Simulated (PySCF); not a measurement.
Unrelated species, one level of theory. Level of theory: TDDFT B3LYP/def2-SVPD, vertical, gas phase, core orbitals frozen in the response (PySCF 2.14.0, density-fitted response routines). Geometries: PBE0-D3(BJ)/def2-SVP; one conformer of each isolated species. Triplets are in the Tamm–Dancoff approximation. Atoms past krypton carry core potentials; spin–orbit coupling is left out.

Task: Rank by computed lowest singlet excitation energy, lowest first.
A. `[H][Ge]([H])([CH3])[NH]CC`
B. `C1C(=CCCC)CCC1`
C. `[H][Pt+]1234(<-[PH3])<-[cH]5[cH]->1[cH]->2[cH-]->3[cH]->45`
D. `O=S=Nc1ccccc1`
E. `F[Se](F)(F)F`
F. `C(=C/N)/C#N`
G. `c1(cc(CC)ccc1)Cl`
H. `C1CCC12[C@@H](CC2)CC`

Result: C (3.07 eV), D (3.59 eV), G (5.10 eV), F (5.30 eV), A (5.59 eV), B (5.88 eV), E (6.08 eV), H (7.20 eV).

```json
{"SMILES": "[H][Pt+]1234(<-[PH3])<-[cH]5[cH]->1[cH]->2[cH-]->3[cH]->45", "S1 (eV)": "3.07", "LUMO (eV)": "-0.98", "α (au)": "122.2", "first f ≥ 0.01 (nm)": "283", "T1 (eV)": "2.75", "S1 mainly": "H→L (98%)"}
{"SMILES": "O=S=Nc1ccccc1", "S1 (eV)": "3.59", "LUMO (eV)": "-3.17", "α (au)": "110.4", "first f ≥ 0.01 (nm)": "329", "T1 (eV)": "2.18", "S1 mainly": "H-2→L (98%)"}
{"SMILES": "CCc1cccc(Cl)c1", "S1 (eV)": "5.10", "LUMO (eV)": "-0.76", "α (au)": "109.4", "first f ≥ 0.01 (nm)": "218", "T1 (eV)": "3.98", "S1 mainly": "H→L (52%)"}
{"SMILES": "N#C/C=C\\N", "S1 (eV)": "5.30", "LUMO (eV)": "-0.91", "α (au)": "52.6", "first f ≥ 0.01 (nm)": "226", "T1 (eV)": "3.45", "S1 mainly": "H→L+1 (94%)"}
{"SMILES": "[H][Ge]([H])([CH3])[NH]CC", "S1 (eV)": "5.59", "LUMO (eV)": "0.32", "α (au)": "79.6", "first f ≥ 0.01 (nm)": "202", "T1 (eV)": "5.35", "S1 mainly": "H→L (70%)"}
{"SMILES": "CCCC=C1CCCC1", "S1 (eV)": "5.88", "LUMO (eV)": "0.15", "α (au)": "110.3", "first f ≥ 0.01 (nm)": "211", "T1 (eV)": "4.05", "S1 mainly": "H→L+1 (79%)"}
{"SMILES": "F[Se](F)(F)F", "S1 (eV)": "6.08", "LUMO (eV)": "-3.37", "α (au)": "33.6", "first f ≥ 0.01 (nm)": "204", "T1 (eV)": "4.86", "S1 mainly": "H→L (98%)"}
{"SMILES": "CC[C@@H]1CCC12CCC2", "S1 (eV)": "7.20", "LUMO (eV)": "0.50", "α (au)": "103.8", "first f ≥ 0.01 (nm)": "172", "T1 (eV)": "7.12", "S1 mainly": "H→L (96%)"}
```

H and L stand for HOMO and LUMO.

- `[H][Pt+]1234(<-[PH3])<-[cH]5[cH]->1[cH]->2[cH-]->3[cH]->45`: for S1 the Löwdin share of platinum is 34% in HOMO and 39% in LUMO.
- `O=S=Nc1ccccc1`: Löwdin shares by element: HOMO carbon 31% or more, oxygen 15%, nitrogen 12% (atoms not listed hold the other 42%); LUMO sulfur 33%, nitrogen 21%, oxygen 19%, carbon 7% or more (atoms not listed hold the other 19%).
- `CCc1cccc(Cl)c1`: Löwdin shares by element: HOMO carbon 51% or more, chlorine 22% (atoms not listed hold the other 27%); LUMO carbon 68% or more (atoms not listed hold the other 32%).
- `N#C/C=C\N`: Löwdin shares by element: HOMO carbon 46% or more, nitrogen 38% (atoms not listed hold the other 16%); LUMO carbon 49% or more, nitrogen 30% (atoms not listed hold the other 21%).
- `[H][Ge]([H])([CH3])[NH]CC`: Löwdin shares by element: HOMO nitrogen 58%, carbon 16% or more, germanium 9% (atoms not listed hold the other 17%); LUMO germanium 34%, carbon 14% or more, hydrogen 14% or more (atoms not listed hold the other 38%).
- `CCCC=C1CCCC1`: Löwdin shares by element: HOMO carbon 75% or more (atoms not listed hold the other 25%); LUMO carbon 55% or more (atoms not listed hold the other 45%).
- `F[Se](F)(F)F`: Löwdin shares by element: HOMO fluorine 66% or more, selenium 29%; LUMO selenium 59%, fluorine 34% or more.
- `CC[C@@H]1CCC12CCC2`: Löwdin shares by element: HOMO carbon 59% or more (atoms not listed hold the other 41%); LUMO carbon 27% or more (atoms not listed hold the other 73%).

Cost: 8 timed runs behind this (TDDFT B3LYP/def2-SVPD; inputs of 5 to 25 atoms) needed 17 s to 7.5 min of wall time each (median 3.4 min), on one thread of various AMD EPYC, Arm Neoverse and Intel Xeon processors (where recorded). Some hosts were shared, so the times are rough.
